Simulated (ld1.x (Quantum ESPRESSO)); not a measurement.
# Transferability test, TM potential for radium

ld1.x (Quantum ESPRESSO) 7.5 input, shortened:

```
&input
   title='Ra', zed=88., rel=1, dft='PBE', iswitch=3,
   config='[Rn] 5f-2 6d0 7s2 7p0'
 /
 &inputp
   pseudotype=2, tm=.true., lloc=0,
   nlcc=.true., rcore=1.55
 /
4
6P  2  1   6.00   0.00  2.00  2.00  0.0
6D  3  2   0.00   0.00  4.20  4.20  0.0
5F  4  3  -2.00   0.40  3.75  3.75  0.0
7S  1  0   2.00   0.00  4.20  4.20  0.0
 &test
   configts(1)='6p6 6d0 7s2 7p0'
 /
```

Energies are relative to the spin-unpolarised reference configuration 6p6 6d0 7s2 7p0; without spin polarisation the order of configurations can differ from experiment. The frozen-core shift is the all-electron ΔE with the core orbitals held at their reference shape minus the fully relaxed ΔE.

| valence configuration | charge | ΔE all-electron (eV) | error AE − PS (meV) | frozen-core shift (meV) |
| --- | --- | --- | --- | --- |
| 6p6 6d0 7s1 7p0 | +1 | 5.445 | +0.7 | +1.2 |
| 6p6 6d0 7s0 7p0 | +2 | 15.593 | -10.0 | +6.6 |
| 6p6 6d0 7s1.5 7p0 | +0.5 | 2.169 | 0.0 | +0.5 |
| 6p6 6d0 7s0 7p2 | 0 | 4.810 | -484 | +1.1 |
| 6p6 6d1 7s1 7p0 | 0 | 1.981 | -12 | +3.5 |
| 6p6 6d0 7s1 7p1 | 0 | 2.341 | -200 | +0.2 |
| 6p6 6d0.5 7s1.5 7p0 | 0 | 0.987 | -4.1 | +1.8 |

Levels in the configuration 6p6 6d0 7s1 7p0:

```
level  all-electron (eV)  pseudo (eV)
   6p            -22.196      -22.149
   7s             -7.707       -7.705
```

Time and hardware: the run behind this took 4.2 s on one thread (processor not recorded).
